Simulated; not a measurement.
Species: AlF$_{2}$, net charge 1, singlet state. 
Structure (B3LYP-D3(BJ)/def2-TZVP minimum search):
SMILES: [F][Al+][F]
```xyz
3

Al     0.0000     0.0000     0.0000
F      0.0000     0.0000    -1.5918
F      0.0000     0.0000     1.5918
```
Charge +1, spin multiplicity 1.

Property: vertical triplet-singlet gap (E(triplet) - E(singlet); each state is the SCF solution reached for its spin), in kJ/mol. Cores are frozen in MP2, double hybrids, RPA and coupled cluster. Open shells: UHF or UKS. Spin-orbit coupling is left out. Non-relativistic. CBS(X,Y): correlation extrapolated as X^-3; Hartree-Fock from the larger set. The bracket is a focal-point correction in the basis named.

| level | program | vertical triplet-singlet gap (kJ/mol) |
|---|---|---|
| PBE/def2-TZVPD | unnamed code | 604.7 |
| B3LYP/def2-TZVPD | unnamed code | (withheld) |
| BHLYP/def2-TZVPD | unnamed code | (withheld) |
| CAM-B3LYP/def2-TZVPD | unnamed code | 693.4 |
| SCS-MP2/aug-cc-pV(T+d)Z | unnamed code | 798.1 |
| CCSD(T)/aug-cc-pV(T+d)Z | unnamed code | 771.1 |
| RI-MP2/CBS(aug-cc-pV(T+d)Z,aug-cc-pV(Q+d)Z)+[CCSD(T)-MP2]/aug-cc-pV(T+d)Z | unnamed code | 781.5 |

Task: Complete the blanks.

Result: 
- B3LYP/def2-TZVPD, vertical triplet-singlet gap (kJ/mol): 650.8
- BHLYP/def2-TZVPD, vertical triplet-singlet gap (kJ/mol): 711.2
